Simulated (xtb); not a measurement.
xtb input (GFN-FF):

```bash
xtb mol.xyz --gfnff --opt tight --chrg 0 --uhf 1
```
mol.xyz:
```
3

In     0.31311130    -0.00154110     0.37595852
Cl     1.11286356     0.35742091    -1.84301345
Cl    -2.01536082    -0.35297892     0.75936830
```

End of the output:

```
         :::::::::::::::::::::::::::::::::::::::::::::::::::::
         ::                     SUMMARY                     ::
         :::::::::::::::::::::::::::::::::::::::::::::::::::::
         :: total energy              -0.127793458831 Eh    ::
         :: gradient norm              0.000129237148 Eh/a0 ::
         ::.................................................::
         :: bond energy               -0.133151662852 Eh    ::
         :: angle energy               0.000000000451 Eh    ::
         :: torsion energy             0.000000000000 Eh    ::
         :: repulsion energy           0.016493648260 Eh    ::
         :: electrostat energy        -0.009875669618 Eh    ::
         :: dispersion energy         -0.001259775072 Eh    ::
         :: HB energy                  0.000000000000 Eh    ::
         :: XB energy                  0.000000000000 Eh    ::
         :: bonded atm energy          0.000000000000 Eh    ::
         :: external energy            0.000000000000 Eh    ::
         :: add. restraining           0.000000000000 Eh    ::
         :: total charge               0.000000000000 e     ::
         :::::::::::::::::::::::::::::::::::::::::::::::::::::

           -------------------------------------------------
          |                Property Printout                |
           -------------------------------------------------

molecular dipole:
                 x           y           z       tot (Debye)
 q only:        0.000      -0.000       0.000       0.000
           -------------------------------------------------
          |                Geometry Summary                 |
           -------------------------------------------------

      molecular mass/u    :      185.7239618
   center of mass at/Å    :       -0.1963524       0.0009782      -0.2358674
  moments of inertia/u·Å² :        0.4546744E-05   0.3778063E+03   0.3778063E+03
rotational constants/cm⁻¹ :        0.3707627E+07   0.4461977E-01   0.4461977E-01

 * 2 selected distances

     #   Z          #   Z                                           value/Å
     1  49 In       2  17 Cl                                      2.3080707 (min)
     1  49 In       3  17 Cl                                      2.3085425 (max)

 * 1 distinct bonds (by element types)

   Z      Z             #   av. dist./Å        max./Å        min./Å
  17 Cl  49 In          2     2.3083066     2.3085425     2.3080707

optimized geometry written to: xtbopt.xyz

           -------------------------------------------------
          | TOTAL ENERGY               -0.127793458831 Eh   |
          | GRADIENT NORM               0.000129237148 Eh/α |
           -------------------------------------------------
########################################################################
[WARNING] Runtime exception occurred
-1- gfnff_setup: Could not read topology file.
########################################################################

------------------------------------------------------------------------
------------------------------------------------------------------------
 total:
 SCF:
 ANC optimizer:
Note: The following floating-point exceptions are signalling: IEEE_UNDERFLOW_FLAG IEEE_DENORMAL
normal termination of xtb
```
